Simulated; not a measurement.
Results of a calculation; reference values are marked as such.
Cm VI, configuration [Rn] 5f5 (the NIST ground configuration). Code: a radial shooting solver on a logarithmic mesh with Libxc functionals. Model: scalar-relativistic Kohn-Sham, BLYP, spin-polarised, spherical densities, point nucleus; open shells are filled with parallel spins first (spin-orbit coupling, left out, can overturn this in heavy ions).

Normalised radial functions P(r) = r R(r), r in bohr:

```
   r/bohr * 5d down (the largest magnitude, 1.26, reaches the edge; | marks zero)
 0.001448                             *
 0.001932                             *
 0.002597                             *
 0.003464                             *
  0.00462                             *
 0.006212                             *
 0.008285                             *
  0.01105                             *
  0.01486                             |*
  0.01981                             |*
  0.02643                             |  *
  0.03553                             |    *
  0.04739                             |       *
  0.06321                             |         *
  0.08498                             |          *
   0.1133                             |       *
   0.1512                            *|
   0.2032                 *           |
   0.2711             *               |
   0.3616                       *     |
   0.4822                             |            *
   0.6483                             |                          *
   0.8647                             |                         *
    1.153                             |              *
    1.551                             |     *
    2.068                             |*
    2.758                             *
    3.709                             *
    4.946                             *
```

5d down: eigenvalue -177.70 eV, 2 radial nodes at r = 0.147, 0.398 bohr, <r> = 0.798 bohr, 90 % of the charge inside 1.16 bohr.

The calculation behind this took 0.48 s on one thread (processor not recorded).
